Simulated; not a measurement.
All-electron atom: Ge IV in [Ne] 3s2 3p4 3d10 4s1 4p2 (not the ground configuration).

Method: Dirac Kohn-Sham, exchange-only PBE, spin-unpolarised, spherical densities, finite nucleus; open shells fill j = l - 1/2 first; Fermi nuclear charge, rms radius 4.0742 fm; computed with a radial shooting solver on a logarithmic mesh with Libxc functionals.

Energy parts (eV):
| part | energy |
|---|---|
| total | -56765.184 |
| kinetic | 58012.411 |
| electron-nucleus | -135476.154 |
| Hartree | 22760.168 |
| exchange | -2061.609 |

Orbitals (lengths in bohr, moments of r in powers of bohr; r(90%) holds 90 % of the orbital's charge):
| orbital | occ. | eigenvalue (eV) | r(90%) | <r^4> | <r^2> |
|---|---|---|---|---|---|
| 1s1/2 | 2 | -11029.89 | 0.0840 | 0.00002273 | 0.002972 |
| 2s1/2 | 2 | -1435.033 | 0.325 | 0.004675 | 0.05190 |
| 2p1/2 | 2 | -1284.499 | 0.296 | 0.003275 | 0.04024 |
| 2p3/2 | 4 | -1252.504 | 0.301 | 0.003497 | 0.04173 |
| 3s1/2 | 2 | -226.0796 | 0.914 | 0.2987 | 0.4336 |
| 3p1/2 | 2 | -175.8684 | 0.953 | 0.3523 | 0.4562 |
| 3p3/2 | 2 | -171.3703 | 0.968 | 0.3741 | 0.4702 |
| 3d3/2 | 4 | -85.4378 | 1.10 | 0.6498 | 0.5503 |
| 3d5/2 | 6 | -84.7676 | 1.10 | 0.6636 | 0.5562 |
| 4s1/2 | 1 | -46.8244 | 2.49 | 16.53 | 3.308 |
| 4p1/2 | 2 | -35.3253 | 2.86 | 28.30 | 4.273 |
| 4p3/2 | 0 | -34.8245 | 2.90 | 29.66 | 4.378 |
| 4d3/2 | 0 | -19.3247 | 4.10 | 116.5 | 8.571 |
| 4d5/2 | 0 | -19.2776 | 4.11 | 117.6 | 8.617 |
| 5s1/2 | 0 | -17.9247 | 5.33 | 353.0 | 15.91 |

The highest occupied level is 4p1/2 at -35.325 eV. Summed over all electrons, <r^2> = 20.47 bohr^2, which gives a Langevin (diamagnetic) susceptibility term of -16.2 x 10^-6 cm^3/mol. The density falls to 0.001 e/bohr^3 at r = 3.46 bohr.

Run on one thread of a shared host, so times are rough (AMD EPYC 7R43 64-Core Processor): 0.11 s of CPU time, 0.11 s wall, 15 iterations on 2213 mesh points.
